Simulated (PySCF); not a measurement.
Gas-phase reaction: 2 CF₃Br → Br₂ + C₂F₄ + F₂

Computed with PySCF (xtb for GFN2) and rigid-rotor harmonic-oscillator thermochemistry at 1 bar. † marks an energy on the PBE0/def2-TZVP geometry and frequencies; other levels use their own. MP2 and CCSD(T) freeze the core. 6-31G* has spherical d functions here. All species are closed-shell singlets. B3LYP is the form with VWN-RPA correlation. Br: all electrons, no relativistic terms. MP2 isn't extrapolated to the basis-set limit. CCSD(T) isn't extrapolated to the basis-set limit.

| level | ΔH°(298 K), kJ |
|---|---|
| B3LYP/6-31G* | 652 |
| CCSD(T)/def2-SVP† | 675 |
| GFN2-xTB | ? |
| MP2/def2-SVP† | 718 |
| PBE/def2-TZVP† | 630 |
| PBE0/def2-QZVP† | 664 |
| LDA/def2-TZVP† | ? |
| ωB97M-V/def2-TZVP† | ? |
| ωB97X-V/def2-TZVP† | ? |

Question: Fill in the missing entries.

Answer: 
- GFN2-xTB, ΔH°(298 K), kJ: 449
- LDA/def2-TZVP†, ΔH°(298 K), kJ: 709
- ωB97M-V/def2-TZVP†, ΔH°(298 K), kJ: 677
- ωB97X-V/def2-TZVP†, ΔH°(298 K), kJ: 680
